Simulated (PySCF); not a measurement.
# Bond energies at PBE/def2-SVP beside a composite method

PySCF, lowest determinants of a PBE0 search. The composite is CCSD(T) extrapolated to the basis-set limit from two correlation-consistent sets, with core-valence (CV) and scalar-relativistic (SR) terms as its label shows; it has no spin–orbit coupling and nothing beyond (T).

| species | state (unpaired electrons) | De PBE (eV) | De composite (eV) | composite | dissociates to |
| --- | --- | --- | --- | --- | --- |
| Rb2 | singlet (closed shell) | 0.53 | 0.51 | CCSD(T)/CBS(DT) | Rb + Rb |
| AtO | doublet (π ↑) | 2.64 | 2.22 | CCSD(T)/CBS(TQ) | At + O |
| NaCl | singlet (closed shell) | 4.05 | 4.15 | CCSD(T)/CBS(DT)+CV+SR | Na + Cl |
| Cs2 | singlet (closed shell) | 0.48 | 0.44 | CCSD(T)/CBS(DT) | Cs + Cs |
| KSr | doublet (σ ↑) | 0.22 | 0.15 | CCSD(T)/CBS(DT) | K + Sr |
| SnS | singlet (closed shell) | 5.26 | 5.05 | CCSD(T)/CBS(DT)+CV | Sn + S |
| K2 | singlet (closed shell) | 0.59 | 0.55 | CCSD(T)/CBS(DT) | K + K |
| OH⁺ | triplet (π ↑↑) | 5.30 | 5.21 | CCSD(T)/CBS(TQ)+CV+SR | H⁺ + O |

Question: Does PBE bind more or less than the composite, by how much on average, and where is the difference largest?

Answer: PBE/def2-SVP binds more on average, method and basis taken together: the mean signed difference is +0.10 eV and the mean absolute one 0.12 eV; it is largest for AtO (+0.42 eV).

The molecules are drawn from runs that passed checks on state, spin purity and fit, so the hardest cases are missing and the errors look smaller than over all diatomics.

Correlated steps freeze the inner cores (1 to 46 orbitals); shallow outer-core shells are correlated. Closed-shell solutions of metal pairs were not tested for spin polarisation, which can lower them a little. Weak bonds: Cs2, KSr. Basis-set superposition, not corrected here, can be much of De in a small basis, most of all at correlated wavefunction levels. Functionals without a dispersion term scatter widely for such bonds, and LDA overbinds them. Spin–orbit coupling is left out, which matters for elements this heavy, above all for dissociation energies. For an ion De counts to the pair picked by the measured ionisation energies or electron affinities, which need not be the lowest pair at this level. Where the molecule has an RHF reference, its open-shell atoms are computed with UHF. The CCSD T1 diagnostic is raised in AtO, SnS, a sign that a single reference may not be enough there. States were picked by a PBE0 search and need not be the measured ground states.
